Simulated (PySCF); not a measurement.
**Telling isomers of C₄H₁₀ClPSi₂ apart by NMR**

PySCF 2.14 calculation with geometry: GFN2-xTB and shieldings: GIAO PBE0/pcSseg-1; relativity neglected, single conformer, rapidly exchanging positions averaged, gas phase.

Referencing at the same level of theory: ¹H, ¹³C vs TMS. Splittings of carbon signals by F and P are missing where no couplings were computed. Where no couplings were computed, multiplicities follow the n + 1 count of equivalent neighbours, and m marks all less simple cases (inequivalent or close neighbours, rings, F or P nearby). Shifts are as computed. Against solution values, carbons near 30 ppm lie about +3 ppm off and those near 130 ppm about +5 ppm; carbons on Cl a further +6 ppm. Of 1309 compounds with measured shifts, 239 miss one by over three times the rms of a fit or turn the order of signals round; such compounds aren't used in these exercises. Carbons bonded to Cl come out too deshielded.

(1) Tabulate the signals of `P[Si@@H]1CC(Cl)=CC[SiH2]1`, `C=C/C(=C/[SiH3])[Si@H](P)Cl`, `C[C@@H](Cl)[Si@@H](P)C#C[SiH3]` and their relative energies.

(2) What is the quickest way to tell C=C/C(=C/[SiH3])[Si@H](P)Cl from C[C@@H](Cl)[Si@@H](P)C#C[SiH3]?

(3) What is the quickest way to tell P[Si@@H]1CC(Cl)=CC[SiH2]1 from C=C/C(=C/[SiH3])[Si@H](P)Cl?

(4) What is the quickest way to tell P[Si@@H]1CC(Cl)=CC[SiH2]1 from C[C@@H](Cl)[Si@@H](P)C#C[SiH3]?

Results:

(1) 
```json
{"SMILES": "P[Si@@H]1CC(Cl)=CC[SiH2]1", "carbon types": "1×C 1×CH 2×CH2", "δC": "143.0, 129.3, 25.2, 12.6", "δH": "6.00 (m, 1H), 4.24 (m, 1H), 3.89 (m, 1H), 3.75 (m, 1H), 2.35 (m, 1H), 2.15 (m, 1H), 1.72 (m, 1H), 1.25 (m, 1H), 1.05 (m, 2H)", "E rel. (kcal/mol)": "0.0"}
{"SMILES": "C=C/C(=C/[SiH3])[Si@H](P)Cl", "carbon types": "1×C 2×CH 1×CH2", "δC": "164.8, 153.6, 152.5, 123.0", "δH": "7.13 (m, 1H), 6.66 (m, 1H), 6.35 (m, 1H), 5.46 (m, 1H), 5.15 (m, 1H), 4.47 (d, 3H), 1.47 (m, 2H)", "E rel. (kcal/mol)": "0.4"}
{"SMILES": "C[C@@H](Cl)[Si@@H](P)C#C[SiH3]", "carbon types": "2×C 1×CH 1×CH3", "δC": "118.1, 116.6, 47.8, 22.8", "δH": "5.13 (m, 1H), 4.22 (s, 3H), 3.69 (m, 1H), 1.73 (d, 3H), 1.28 (m, 2H)", "E rel. (kcal/mol)": "26.9"}
```

Energies are electronic energies at PBE0/pcSseg-1 on these geometries, without zero-point or thermal terms, each for the one conformer computed, which needn't be the lowest.

(2) Both give the same number of carbon signals, but DEPT or the intensities differ. The first has an alkene CH at 153.6 ppm, the second an sp3 CH bonded to Cl and Si at 47.8 ppm. Their most deshielded carbons lie at 164.8 and 118.1 ppm. In the proton spectra the most deshielded non-exchanging signals are 7.13 (m, 1H) and 5.13 (m, 1H).

(3) Both give the same number of carbon signals, but DEPT or the intensities differ. The first has an allylic sp3 CH2 bonded to Si at 25.2 ppm, the second a terminal =CH2 carbon at 123.0 ppm. Their most deshielded carbons lie at 143.0 and 164.8 ppm. In the proton spectra the most deshielded non-exchanging signals are 6.00 (m, 1H) and 7.13 (m, 1H).

(4) Both give the same number of carbon signals, but DEPT or the intensities differ. The first has an alkene CH at 129.3 ppm, the second an sp3 CH bonded to Cl and Si at 47.8 ppm. Their most deshielded carbons lie at 143.0 and 118.1 ppm. In the proton spectra the most deshielded non-exchanging signals are 6.00 (m, 1H) and 5.13 (m, 1H).

Time and hardware: 3 timed runs behind this (PBE0/pcSseg-1 NMR shielding; inputs of 18 atoms) took 47 to 49 s of wall time each, on one thread of Arm Neoverse V1. The hosts were shared with other jobs.
